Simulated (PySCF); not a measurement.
Identify the unknown among the candidates.

All candidates are C3H12ClNSi2.

* 1H NMR: chemical shifts (computed TMS as zero) by class: 5.59 (2 H), 4.74 (3 H), 3.13 (1 H), 1.30 (6 H) ppm [GIAO PBE0/pcSseg-1]
* Rotational structure: rotational constants A, B, C: 1.940, 0.995, 0.796 GHz [GFN2-xTB]
* 13C NMR: chemical shifts (computed TMS as zero) by class: 53.7 (1 C), 25.3 (2 C) ppm [GIAO PBE0/pcSseg-1]
* Dipole: 2.30 D [PBE0/pcSseg-1]
* NMR, other nuclei: isotropic shieldings of nuclei other than C and H, by class: 231 (1 N), 375 (1 Si), 400 (1 Si), 966 (1 Cl) ppm [GIAO PBE0/pcSseg-1]

Gas-phase values; electronic properties from PySCF, density fitting. Levels stand in brackets. Isolated species at its GFN2-xTB geometry (one conformer only). GFN2-xTB frequencies show an imaginary mode (46i cm⁻¹), so this geometry is no minimum at that level. NMR values are class means; diastereotopic atoms form classes of their own.

Problem. Which candidate is it?
A. `CCN[SiH2]C[SiH2]Cl`
B. `CN(C)[SiH2]C[SiH2]Cl`
C. `CC(C)N([SiH3])[SiH2]Cl`

Solution. C. It is `CC(C)N([SiH3])[SiH2]Cl`. Numbering: `[CH3:1][CH:2]([CH3:3])[N:4]([SiH3:5])[SiH2:6][Cl:7]`. Its formula, C3H12ClNSi2, gives 0 degrees of unsaturation, so no ring and no π bond. 3 carbons fall into 2 classes; from least to most shielded: sp3 carbon bound to nitrogen [C2] (53.7 ppm), methyl carbon [C1/C3] (25.3 ppm, 2 C, up to 4.0 ppm apart in this geometry). Hydrogen classes from least to most shielded: 2 H on a chlorine-bound silicon, Si6 (5.59 ppm), 3 H on an SiH3 silicon, Si5 (4.74 ppm, a mean of values up to 0.6 ppm apart in this geometry), 1 H on an sp3 carbon bound to nitrogen, C2 (3.13 ppm), 6 H on 2 methyl carbons, C1/C3 (1.30 ppm, a mean of values up to 0.6 ppm apart in this geometry). The other shieldings belong to: 231 ppm, nitrogen bridging silicon atoms [N4]; 375 ppm, chlorine-bound silicon [Si6]; 400 ppm, SiH3 silicon [Si5]; 966 ppm, silicon-bound chlorine [Cl7]. The optimised geometry has point group C1 and is an asymmetric top.

The others, at the same levels:
- `CN(C)[SiH2]C[SiH2]Cl` fails: its computed 13C shifts are 41.0 (2 C), 1.5 (1 C) ppm, 1H shifts are 5.25 (2 H), 4.85 (2 H), 2.59 (6 H), 0.29 (2 H) ppm and rotational constant A is 3.248 GHz (against 1.940 GHz).
- `CCN[SiH2]C[SiH2]Cl` fails: it has 3 carbon classes against 2; its computed 13C shifts are 42.8 (1 C), 22.4 (1 C), 3.0 (1 C) ppm, 1H shifts are 5.16 (2 H), 4.80 (2 H), 2.96 (2 H), 1.12 (3 H), 0.56 (2 H), -0.17 (1 H) ppm and rotational constant A is 6.077 GHz (against 1.940 GHz).

Each candidate is one conformer, not necessarily the lowest. Dipoles, sizes and rotational constants follow the conformer. The torsions of the flexible species, by atom-mapped SMILES:
- `[CH3:1][CH:2]([CH3:3])[N:4]([SiH3:5])[SiH2:6][Cl:7]`: C1–C2–N4–Si5 102°, C2–N4–Si6–Cl7 152°
- `[CH3:1][N:2]([CH3:3])[SiH2:4][CH2:5][SiH2:6][Cl:7]`: C1–N2–Si4–C5 167°, N2–Si4–C5–Si6 -170°, Si4–C5–Si6–Cl7 66°
- `[CH3:1][CH2:2][NH:3][SiH2:4][CH2:5][SiH2:6][Cl:7]`: C1–C2–N3–Si4 84°, C2–N3–Si4–C5 180°, N3–Si4–C5–Si6 -171°, Si4–C5–Si6–Cl7 -176°

Run times: 3 timed runs behind this (PBE0/pcSseg-1 NMR shielding; inputs of 19 atoms) took 35 to 79 s of wall time each, on one thread of Arm Neoverse N1 or Arm Neoverse V2. The hosts were shared with other jobs.
